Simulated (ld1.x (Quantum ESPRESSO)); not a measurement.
BLYP PAW dataset for Er, scalar-relativistic all-electron reference.

- Element: erbium (Er)
- Generator: ld1.x (Quantum ESPRESSO) 7.5
- Type: PAW
- Functional: BLYP
- Relativity: scalar-relativistic
- Frozen core: [Kr] 4d10
- Valence charge: 22
- Reference configuration: 4f12 5s2 5p6 5d0 6s2 6p0
- Partial waves: 5s (bound): rcut 1.70, rcutus 2.00 bohr; 6s (bound): rcut 1.70, rcutus 2.00 bohr; 5p (bound): rcut 2.15, rcutus 2.85 bohr; 6p (bound, empty): rcut 2.15, rcutus 2.85 bohr; 5d (bound, empty): rcut 3.45, rcutus 3.90 bohr; 5d channel at 0.95 Ry: rcut 3.45, rcutus 3.90 bohr; 4f (bound): rcut 0.55, rcutus 0.75 bohr; 4f channel at 0.25 Ry: rcut 0.55, rcutus 0.75 bohr
- Local potential: all-electron potential smoothed inside 0.60 bohr (lloc = -2)
- Core correction: Bessel-smoothed model core, default radius (core density twice the valence density)
- Augmentation charge: BESSEL, radius 0.50 bohr

All-electron outer shells of the reference configuration (BLYP, scalar-relativistic, ld1.x):

| shell | level (eV) | outermost node (bohr) | outermost maximum (bohr) |
| --- | --- | --- | --- |
| 4p | -314.22 | 0.27 | 0.49 |
| 4d | -165.07 | 0.25 | 0.51 |
| 5s | -51.64 | 0.60 | 1.11 |
| 5p | -26.16 | 0.65 | 1.28 |
| 6s | -3.72 | 1.52 | 3.30 |
| 4f | -2.91 | – | 0.51 |
| 6p | -1.00 | 1.87 | 4.80 |
| 5d | -0.80 | 0.73 | 2.16 |

Task: Does the generator finish with these settings?

Result: Yes, a potential is produced and its reference levels are reproduced.

Task: What does a ghost test show?

Result: Ghost state, extra bound levels that the all-electron valence spectrum of the same l lacks: d at -38.3 eV (s, p not tested). A true bound ghost makes a file unfit for plane-wave use.

Task: Is the overlap operator S = 1 + Σ q|β⟩⟨β| positive definite (Bessel basis up to 400 Ry)?

Result: No: its lowest eigenvalue is -1.965, in the p channel, so the generalised eigenproblem breaks down once the basis is large enough.

Its largest configuration-test error is -26 meV (4f12 5s2 5p6 5d0 6s0 6p0). Test run stopped at test 3 of 7 (negative rho).

Its overlap operator is not positive definite in a basis up to 400 Ry (lowest eigenvalue s -0.10, p -1.97), so the file is unfit for use: the generalised eigenproblem breaks down once the basis is large enough, and its test numbers describe a broken file.

Timing: the run behind this took 3.1 s of wall time on one thread (processor not recorded).
